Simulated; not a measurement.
**Loss of HF: C4H5F3 → C4H4F2 + HF**

Species: C4H5F3 `FC1CC(F)(F)C1`, singlet; C4H4F2 `FC1(F)C=CC1`, singlet; HF, singlet. 

Shapes, held fixed at every level: PBE0-D4/def2-TZVP. Programs: an electronic-structure code. The zero-point and thermal change to 298 K, harmonic and unscaled (PBE0-D4/def2-TZVP), is -11.5 kJ/mol.

```
               level                    kind  ΔH(298 K) (kJ/mol)  less CCSD(T)/CBS estimate core time (sum over the molecules)
 B3LYP-D4/def2-TZVPP           global hybrid               +80.7                       +9.8                               42 s
 BHLYP-D4/def2-TZVPP           global hybrid               +91.9                      +21.0                               26 s
  wB97M-V/def2-TZVPP  range-separated hybrid               +90.4                      +19.5                               85 s
       CCSD/def2-SVP   coupled cluster or CI               +97.6                      +26.7                                  –
  CCSD(T)/def2-TZVPP   coupled cluster or CI               +76.4                       +5.5                             32 min
     CCSD/def2-TZVPP   coupled cluster or CI               +78.9                       +8.0                                  –
CCSD(T)/CBS estimate   coupled cluster or CI               +70.9                        0.0                             35 min
```

The highest level, CCSD(T)/CBS estimate, gives ΔH(298 K) = +70.9 kJ/mol; the levels span +70.9 to +97.6. The column of differences is taken from that level and isn't an error. No measured value is set beside it here. The CBS estimate extrapolates MP2 from def2-TZVPP and def2-QZVPP and adds CCSD(T) − MP2 in the triple-zeta set, cores frozen. CCSD(T)/CBS estimate lies outside the range of all other levels here, so it shouldn't be taken on trust. Core time is wall time times threads, on shared x86 and Arm servers, and rough.

Time and hardware: 18 of the runs behind this (inputs of 2 to 12 atoms) needed 0.15 s to 5.8 min of wall time each (median 5.1 s), on 2 to 4 threads of Intel Xeon Platinum 8259CL (where recorded). Of these: BHLYP-D4/def2-TZVPP single point (3 runs), 0.2 to 4.1 s each; CCSD(T)/def2-SVP single point (3 runs), 0.15 to 13 s each; wB97M-V/def2-TZVPP single point (3 runs), 0.55 to 13 s each; PBE0-D4/def2-TZVP vibrational analysis (3 runs), 1.2 s to 4.2 min each. The times give a sense of scale, and aren't a controlled comparison. Some hosts were shared with other jobs. The program was a development build.
